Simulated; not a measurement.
Reactions of CH9NOSi2 (`C[SiH2]N[SiH2]O`).

Calculated with an electronic-structure code (gas phase, PBE0-D4/def2-TZVP geometries, no zero-point term in ΔE). CCSD(T)/CBS is the MP2 limit (def2-TZVPP, def2-QZVPP) plus CCSD(T) − MP2 in def2-TZVPP, frozen cores. This one scheme is used for every species, atoms too. Open shells (•) are unrestricted, without spin–orbit coupling. Spin–orbit coupling would lower the free atoms: a little for C, O, Si. def2 core potentials past Kr. For Te outer-core shells are correlated without core-valence functions, so the limit isn't a true one: a few kJ/mol of doubt a bond, and 10 to 20 or more in all where bonds break to atoms. Each species was taken in one conformer, which may not be the lowest.

```csv
reaction,HF/CBS(def2) (kJ/mol),CCSD(T)/CBS(def2) (kJ/mol)
`C[SiH2]N[SiH2]O` → `OC([SiH3])N[SiH3]`,341,333
`C[SiH2]N[SiH2]O` → `CO[SiH2][SiH2]N`,193,194
`C[SiH2]N[SiH2]O` → C• + 9 H• + N• + O• + 2 Si•,3682,4995
`C[SiH2]N[SiH2]O` + `B[TeH]` → `B[Te]C` + `O[SiH2]N[SiH3]`,41,33
`C[SiH2]N[SiH2]O` + `BN` → `BN[SiH2]O` + `C[SiH2]N`,17,21
`C[SiH2]N[SiH2]O` + `F[SiH2]Cl` → `O[SiH2][SiH](F)Cl` + `C[SiH2]N`,108,95
`C[SiH2]N[SiH2]O` + `C[SiH2]F` → `C[SiH](F)[SiH2]O` + `C[SiH2]N`,112,99
`C[SiH2]N[SiH2]O` + HCl → `O[SiH2]N[SiH2]Cl` + CH₄,-123,-114
`C[SiH2]N[SiH2]O` → `[NH][SiH2]O`• + `C[SiH2]`•,364,494
`C[SiH2]N[SiH2]O` + H–F → `C[SiH2]N[SiH2]F` + H₂O,-56,-48
```

Largest T1 diagnostic: 0.015, for `B[TeH]`.

Wall times of runs on species here (2 to 14 atoms): PBE0-D4/def2-TZVPP single point (21 runs), 0.15 to 9.1 s each on 2 to 4 threads, plus one NVIDIA H100 GPU for one of the runs; PBE0-D4/def2-TZVP vibrational analysis (14 runs), 0.8 s to 11 min each on 2 to 4 threads. They ran on various AMD EPYC, Arm Neoverse and Intel Xeon processors (where recorded). Some hosts and some GPUs were shared with other jobs. The program was a development build.
